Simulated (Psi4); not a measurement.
H7Ge3, charge +1, singlet (typed; the unrestricted solution is spin-contaminated), at a GFN2-xTB geometry (a state made from the parent by changing its charge), with bond 4-1 at 1.5 times its length; HF/STO-3G run with Psi4.

Psi4 was given this input:
```
memory 2 GB

molecule {
1 1
Ge    2.10517554    0.54051436   -0.10919546
Ge   -0.00563252   -0.83524461   -0.31411697
Ge   -2.08063601    0.28223317    0.41586544
H     3.65984361    0.67002027    1.62950628
H     2.73953943    1.57426415   -1.08683045
H     0.23661917   -1.17295556   -1.78334654
H     0.57347034   -2.02605648    0.44626259
H    -3.15341794   -0.74232271    0.24126009
H    -2.26261313    1.47000286   -0.47692958
H    -1.88024295    0.67012238    1.84794890
}

set {
  basis sto-3g
  reference uhf
  stability_analysis follow
  scf_type pk
}

energy('scf')
print_variables()
```

Write the output that Psi4 gives for this input, abridged.


```
   => Loading Basis Set <=

    Name: STO-3G
    Role: ORBITAL
    Keyword: BASIS

         ---------------------------------------------------------
                                   SCF
               by Justin Turney, Rob Parrish, Andy Simmonett
                          and Daniel G. A. Smith
                              UHF Reference
         ---------------------------------------------------------

  ==> Geometry <==

    Molecular point group: c1
    Full point group: C1

    Geometry (in Angstrom), charge = 1, multiplicity = 1:

       Center              X                  Y                   Z               Mass
    ------------   -----------------  -----------------  -----------------  -----------------
         GE           2.099449827921     0.542600106066    -0.110391959045    73.921177761000
         GE          -0.011358232079    -0.833158863934    -0.315313469045    73.921177761000
         GE          -2.086361722079     0.284318916066     0.414668940955    73.921177761000
         H            3.654117897921     0.672106016066     1.628309780955     1.007825032230
         H            2.733813717921     1.576349896066    -1.088026949045     1.007825032230
         H            0.230893457921    -1.170869813934    -1.784543039045     1.007825032230
         H            0.567744627921    -2.023970733934     0.445066090955     1.007825032230
         H           -3.159143652079    -0.740236963934     0.240063590955     1.007825032230
         H           -2.268338842079     1.472088606066    -0.478126079045     1.007825032230
         H           -1.885968662079     0.672208126066     1.846752400955     1.007825032230

  Running in c1 symmetry.

  Rotational constants: A =      0.15320  B =      0.02371  C =      0.02108 [cm^-1]
  Rotational constants: A =   4592.85495  B =    710.73589  C =    631.84457 [MHz]
  Nuclear repulsion =  701.051291317261189

  Charge       = 1
  Multiplicity = 1
  Electrons    = 102
  Nalpha       = 51
  Nbeta        = 51

  ==> Algorithm <==

  SCF Algorithm Type is PK.
  DIIS enabled.
  MOM disabled.
  Fractional occupation disabled.
  Guess Type is SAD.
  Energy threshold   = 1.00e-06
  Density threshold  = 1.00e-06
  Integral threshold = 1.00e-12

  ==> Primary Basis <==

  Basis Set: STO-3G
    Blend: STO-3G
    Number of shells: 31
    Number of basis functions: 61
    Number of Cartesian functions: 64
    Spherical Harmonics?: true
    Max angular momentum: 2

  ==> Integral Setup <==

  Using in-core PK algorithm.
   Calculation information:
      Number of atoms:                  10
      Number of AO shells:              31
      Number of primitives:             93
      Number of atomic orbitals:        64
      Number of basis functions:        61

      Integral cutoff                 1.00e-12
      Number of threads:                 1

  Performing in-core PK
  Using 3577772 doubles for integral storage.
  We computed 77899 shell quartets total.
  Whereas there are 123256 unique shell quartets.

  ==> DiskJK: Disk-Based J/K Matrices <==

    J tasked:                  Yes
    K tasked:                  Yes
    wK tasked:                  No
    Schwarz Cutoff:          1E-12

  Minimum eigenvalue in the overlap matrix is 2.7845639907E-01.
  Reciprocal condition number of the overlap matrix is 1.4281770195E-01.
    Using symmetric orthogonalization.

  ==> Pre-Iterations <==

  SCF Guess: Superposition of Atomic Densities via on-the-fly atomic UHF (no occupation information).

   -------------------------
    Irrep   Nso     Nmo
   -------------------------
     A         61      61
   -------------------------
    Total      61      61
   -------------------------

  ==> Iterations <==

                        Total Energy        Delta E     RMS |[F,P]|

   @UHF iter SAD: -6149.81421401622629   -6.14981e+03   0.00000e+00
   @UHF iter   1: -6158.36436412266266   -8.55015e+00   1.54683e-02 ADIIS/DIIS
[...]
   @UHF iter   3: -6159.05159394714246   -2.80701e-02   5.49019e-04 ADIIS/DIIS
   @UHF iter   4: -6159.05327038747600   -1.67644e-03   1.40534e-04 ADIIS/DIIS
   @UHF iter   5: -6159.05341672603390   -1.46339e-04   2.79458e-05 DIIS
   @UHF iter   6: -6159.05342364279295   -6.91676e-06   7.71120e-06 DIIS
   @UHF iter   7: -6159.05342441506673   -7.72274e-07   2.96165e-06 DIIS
   @UHF iter   8: -6159.05342457810275   -1.63036e-07   1.01162e-06 DIIS
   @UHF iter   9: -6159.05342459876738   -2.06646e-08   2.25717e-07 DIIS
  Energy and wave function converged.

    Negative totally symmetric eigenvalue detected: -0.134581
    Wavefunction unstable!
    Lowest UHF->UHF stability eigenvalues:
       A -0.134581

    Rotating orbitals by 0.5 * pi / 2 radians along unstable eigenvector.
    Running SCF again with the rotated orbitals.
   @UHF iter  10: -6158.82518225866079   -6.15883e+03   3.95699e-03 ADIIS/DIIS
   @UHF iter  11: -6159.03776079035561   -2.12579e-01   1.97847e-03 ADIIS/DIIS
   @UHF iter  12: -6159.07783070264304   -4.00699e-02   3.92207e-04 ADIIS/DIIS
   @UHF iter  13: -6159.07981944591666   -1.98874e-03   1.11205e-04 ADIIS/DIIS
   @UHF iter  14: -6159.08000317192000   -1.83726e-04   2.00153e-05 DIIS
   @UHF iter  15: -6159.08000796636315   -4.79444e-06   6.70695e-06 DIIS
   @UHF iter  16: -6159.08000850059670   -5.34234e-07   2.95354e-06 DIIS
   @UHF iter  17: -6159.08000863583129   -1.35235e-07   1.20506e-06 DIIS
   @UHF iter  18: -6159.08000866531529   -2.94840e-08   5.50297e-07 DIIS
    Wavefunction stable under totally symmetric rotations.
    Lowest totally symmetric eigenvalue: 0.061788
    Lowest UHF->UHF stability eigenvalues:
       A 0.061788

    Stability analysis over.

  ==> Post-Iterations <==

   @Spin Contamination Metric:   6.353872516E-01
   @S^2 Expected:                0.000000000E+00
   @S^2 Observed:                6.353872516E-01
   @S   Expected:                0.000000000E+00
   @S   Observed:                0.000000000E+00

    Orbital Energies [Eh]
    ---------------------

    Alpha Occupied:

[...]
    Alpha Virtual:

[...]
      61A      0.438236

    Beta Occupied:

[...]
    Beta Virtual:

[...]
      61A      0.436359

    Final Occupation by Irrep:
              A
    DOCC [    51 ]
    SOCC [     0 ]
    NA   [    51 ]
    NB   [    51 ]

  @UHF Final Energy: -6159.08000866531529

   => Energetics <=

    Nuclear Repulsion Energy =            701.0512913172611889
    One-Electron Energy =              -10028.1201651366736769
    Two-Electron Energy =                3167.9888651540977662
    Total Energy =                      -6159.0800086653152903

  UHF NO Occupations:
  HONO-2 :   49  A 1.9998397
  HONO-1 :   50  A 1.9997657
  HONO-0 :   51  A 1.6046016
  LUNO+0 :   52  A 0.3953984
  LUNO+1 :   53  A 0.0002343
  LUNO+2 :   54  A 0.0001603
  LUNO+3 :   55  A 0.0000485

Computation Completed

Properties will be evaluated at   0.000000,   0.000000,   0.000000 [a0]

Properties computed using the SCF density matrix

 Multipole Moments:

 ------------------------------------------------------------------------------------
     Multipole            Electronic (a.u.)      Nuclear  (a.u.)        Total (a.u.)
 ------------------------------------------------------------------------------------

 L = 1.  Multiply by 2.5417464519 to convert [e a0] to [Debye]
 Dipole X            :          2.0058530           -0.1351636            1.8706894
 Dipole Y            :          0.0808292            0.4875497            0.5683789
 Dipole Z            :         -0.9262393            0.8623353           -0.0639040
 Magnitude           :                                                    1.9561741

 ------------------------------------------------------------------------------------

  Variable Map:
  ----------------------------------------------------------------------------
[...]
  Array Variable Map:
  ----------------------------------------------------------------------------
[...]
[...]
```
